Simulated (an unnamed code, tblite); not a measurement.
Spin states of [Cr(C6H5Me)2]+ (C14H16Cr⁺), formally d⁵, each relaxed with PBE-D4/def2-SVP in the unnamed code. Electronic energies in the gas phase.

The 6-31G sets use Cartesian d functions. The xTB rows come from tblite. B3LYP takes the VWN-RPA correlation. HSE06 is defined as in plane-wave codes, on full-range PBE exchange. Correlated methods freeze 19 core orbitals; core or outer-core shells of Cr are correlated, in sets that lack core-valence functions. Single mean-field runs in def2-TZVP are fitted with def2-universal-jkfit.

Doublet geometry (C2 within 0.1 Å):

```xyz
31

Cr    0.037   -0.176    0.072
C    -1.037   -0.689   -1.740
C    -2.499   -0.670   -2.085
C    -0.213    0.465   -1.952
C     1.178    0.450   -1.626
C     1.769   -0.721   -1.068
C     0.961   -1.876   -0.840
C    -0.427   -1.855   -1.172
H    -2.635   -1.018   -3.131
H    -3.085   -1.347   -1.435
H    -2.926    0.349   -2.019
H    -0.673    1.395   -2.317
H     1.776    1.365   -1.742
H     2.823   -0.713   -0.755
H     1.392   -2.759   -0.347
H    -1.054   -2.727   -0.933
C     0.953    1.088    1.577
C     2.252    1.842    1.606
C    -0.242    1.695    1.069
C    -1.480    0.981    1.040
C    -1.541   -0.363    1.512
C    -0.358   -0.987    2.011
C     0.874   -0.266    2.040
H     2.346    2.377    2.575
H     3.124    1.165    1.518
H     2.307    2.602    0.804
H    -0.191    2.706    0.639
H    -2.368    1.447    0.591
H    -2.475   -0.935    1.430
H    -0.380   -2.044    2.312
H     1.792   -0.777    2.366
```

Quartet geometry:

Cartesian coordinates in Å:
```
Cr 0.001 0.000 -0.001
C -1.934 1.126 -0.785
C -3.241 0.672 -1.362
C -1.737 1.262 0.616
C -0.530 1.848 1.153
C 0.488 2.317 0.286
C 0.414 1.941 -1.074
C -0.785 1.332 -1.603
H -3.847 1.556 -1.654
H -3.098 0.060 -2.274
H -3.836 0.094 -0.630
H -2.546 0.987 1.309
H -0.452 2.005 2.238
H 1.372 2.837 0.682
H 1.244 2.165 -1.759
H -0.838 1.113 -2.680
C 1.932 -1.125 0.789
C 3.238 -0.673 1.371
C 0.780 -1.331 1.602
C -0.418 -1.939 1.066
C -0.485 -2.316 -0.294
C 0.536 -1.846 -1.155
C 1.741 -1.259 -0.613
H 3.873 -1.558 1.593
H 3.804 -0.034 0.666
H 3.098 -0.126 2.323
H 0.829 -1.117 2.680
H -1.249 -2.167 1.750
H -1.366 -2.838 -0.694
H 0.462 -2.001 -2.241
H 2.552 -0.983 -1.303
```

Run but left out: HF/6-31G, HF/def2-TZVP, MP2/def2-TZVP (doublet: ⟨S²⟩ 1.44 to 1.52, where a pure state has 0.75).

Only these spin states were relaxed. A sextet, which d5 allows, wasn't run and may lie lower.

**Question.** Estimate which spin state lies lowest at each of these levels, and by how much: GFN1-xTB; GFN2-xTB; PBE-D4/def2-TZVP; r2SCAN-D4/def2-TZVP; B3LYP-D4/6-31G; PBE0-D4/def2-TZVP; HSE06-D4/def2-TZVP; BHLYP-D4/def2-TZVP; CAM-B3LYP-D4/def2-TZVP; RPA@PBE/def2-TZVP.

**Answer.** 
```tsv
level	quartet − doublet (kcal/mol)	lowest of these	remarks
GFN1-xTB	38.8	doublet	–
GFN2-xTB	24.7	doublet	–
PBE-D4/def2-TZVP	31.6	doublet	–
r2SCAN-D4/def2-TZVP	23.0	doublet	spin-contaminated (⟨S²⟩ 3.87) (quartet)
B3LYP-D4/6-31G	11.5	doublet	–
PBE0-D4/def2-TZVP	17.5	doublet	spin-contaminated (⟨S²⟩ 3.90) (quartet)
HSE06-D4/def2-TZVP	17.0	doublet	spin-contaminated (⟨S²⟩ 3.90) (quartet)
BHLYP-D4/def2-TZVP	-3.9	quartet	spin-contaminated (⟨S²⟩ 0.88) (doublet), spin-contaminated (⟨S²⟩ 4.03) (quartet)
CAM-B3LYP-D4/def2-TZVP	13.9	doublet	spin-contaminated (⟨S²⟩ 3.87) (quartet)
RPA@PBE/def2-TZVP	28.8	doublet	–
```

Change of the quartet − doublet gap on mixing in exact exchange, in kcal/mol: PBE to PBE0 (25 % exact exchange) -14.2. The xTB methods have no spin-polarisation term.

```csv
state,donor atoms,mean metal–ligand distance (Å),range (Å),Mulliken spin on the metal (PBE0)
doublet,12,2.145,2.14–2.17,1.44
quartet,12,2.285,2.22–2.39,3.33
```

⟨S²⟩ at PBE0-D4/def2-TZVP: doublet 0.80 (pure 0.75), quartet 3.90 (pure 3.75).

Run times (inputs of 31 atoms), wall time, on AMD EPYC 7R13 plus one NVIDIA H100 GPU: B3LYP-D4/6-31G single point in the unnamed code (2 runs), 3.1 to 4.4 s each on one NVIDIA H100 GPU, with 2 threads; PBE-D4/def2-TZVP single point in the unnamed code (2 runs), 4.1 to 4.8 s each on one NVIDIA H100 GPU, with 2 threads; CAM-B3LYP-D4/def2-TZVP single point in the unnamed code (2 runs), 6 to 7 s each on one NVIDIA H100 GPU, with 2 threads; BHLYP-D4/def2-TZVP single point in the unnamed code (2 runs), 7 to 7.5 s each on one NVIDIA H100 GPU, with 2 threads; PBE-D4/def2-SVP relaxation in the unnamed code (2 runs), 14 to 29 s each on one NVIDIA H100 GPU, with 2 threads. Each time covers all that its run computed. The hosts and some GPUs were shared, so the times are rough. The unnamed code was a development build.
